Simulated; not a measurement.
C2H7ClOSi (`OCC[SiH2]Cl`), charge 0, multiplicity 1.

**Question.** Give a relaxed structure at PBE0-D4/def2-TZVP. (Best estimate.)

**Answer.** The calculation gave: 
Cartesian coordinates in Å:
```
O 0.300 -1.756 -1.641
C 0.609 -0.660 -0.806
C -0.539 -0.271 0.111
Si -0.142 1.092 1.322
Cl 0.327 2.819 0.295
H -0.413 -1.496 -2.230
H 0.927 0.207 -1.399
H 1.471 -0.979 -0.215
H -0.856 -1.145 0.693
H -1.407 0.050 -0.478
H 1.033 0.749 2.160
H -1.310 1.390 2.185
```
This is one stationary point; other conformers may exist.

Wall time of a run on this molecule: PBE0-D4/def2-TZVP vibrational analysis, 3.6 min. It ran on 4 threads (processor not recorded). Development build of the program.
